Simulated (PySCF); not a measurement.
CH9FNSi4 (doublet state).
Structure used (GFN2-xTB), in Å, numbered top down from 1:
```xyz
16
CH9FNSi4 angstrom
F      3.6748    0.3240   -0.5019
Si     2.4613    0.8488    0.4406
Si     0.6863   -0.0673   -0.6713
C      0.1656   -1.9401   -0.6122
Si    -1.4145   -1.4374    0.3357
N     -0.8253    0.2067    0.2479
Si    -1.5924    1.6511    0.7999
H      2.5246    2.3025    0.2678
H      3.0105    0.5609    1.7740
H      0.8489   -2.5830   -0.0621
H     -0.0054   -2.4150   -1.5743
H     -2.6832   -1.6310   -0.3629
H     -1.4958   -1.9112    1.7175
H     -0.5285    2.6391    0.9988
H     -2.5591    2.1212   -0.1981
H     -2.2754    1.3396    2.0570
```

The hyperfine couplings belong to this conformer and change with its torsions.

As a line formula: `F[SiH2][Si]1C[SiH2]N1[SiH3]` [radical].

Method used: UKS B3LYP, pcH-1 on C F H N Si, non-relativistic, mean-field spin-orbit, GIAO in PySCF 2.14.0. Geometry: GFN2-xTB, one conformer, isolated molecule. A GFN2-xTB geometry isn't a minimum of the functional, and hyperfine couplings can be far from their values at a DFT geometry, by a factor of two or more for some ions and for spin on atoms past the first row. The SCF solution wasn't tested for stability.

(1) Break the g tensor into its mass correction, gauge correction and orbital-Zeeman/spin–orbit terms.

(2) At 9.775 GHz, how far is the centre of the isotropic spectrum from where a free electron (g = 2.002319) resonates?

(3) What are the electron Larmor frequencies g μB B/h along the three axes at 3350 mT?

(4) What effective moment and Curie constant follow for a powder?

(5) In a frozen sample, at which fields do the three g values resonate at 9.5, 34, 94 and 263 GHz (hyperfine left aside), and which band first spreads them over more than twice a line width of 0.3 mT?

Results:

(1) 
```
                    Δg (ppm)      1     2     3
relativistic mass correction   -152  -152  -152
            gauge correction     30    26    32
   orbital Zeeman/spin–orbit   -919  -254  2586
                       total  -1041  -381  2465
```

So g = 2.00128, 2.00194, 2.00478 and g_iso = 2.00267; the tensor is rhombic: the two nearest values differ by 19 % of g3 − g1. 

(2) B = hν/(g μB) with μB/h = 13.99624 MHz/mT gives 348.80 mT for the free electron and 348.74 mT at g_iso, 0.06 mT lower.

(3) 93.8348, 93.8657, 93.9992 GHz for g1, g2 and g3, a range of 164.4 MHz.

(4) With the mean of g² = 4.0107 and S(S+1) = 0.75: μ_eff = √(⟨g²⟩S(S+1)) = 1.734 μB and χT = 0.12505·⟨g²⟩·S(S+1) = 0.376 cm³ K/mol (cgs; spin-Hamiltonian part alone).

(5) 
| band | GHz | B(g3) mT | B(g2) mT | B(g1) mT | spread mT |
| --- | --- | --- | --- | --- | --- |
| X | 9.5 | 338.57 | 339.05 | 339.16 | 0.59 |
| Q | 34.0 | 1211.71 | 1213.44 | 1213.84 | 2.12 |
| W | 94.0 | 3350.03 | 3354.79 | 3355.90 | 5.87 |
| J | 263.0 | 9372.95 | 9386.28 | 9389.38 | 16.42 |

The spread grows in proportion to the frequency. Q band is the first where it exceeds 0.6 mT.

The largest Mulliken spin populations are on Si3 (+0.73), N6 (+0.10) and Si2 (+0.08). Si3 is the only atom above +0.15. The angles at Si3 add up to 320.1°, so it is pyramidal.

The HOMO–LUMO gaps are 4.03 eV among the α and 4.38 eV among the β orbitals.

Time: 2.2 min of wall time (with the writing of density and orbital grids); peak memory 1.1 GiB. Hardware: one thread of an Arm Neoverse V2, shared host with 96 logical CPUs at a one-minute load of 52.
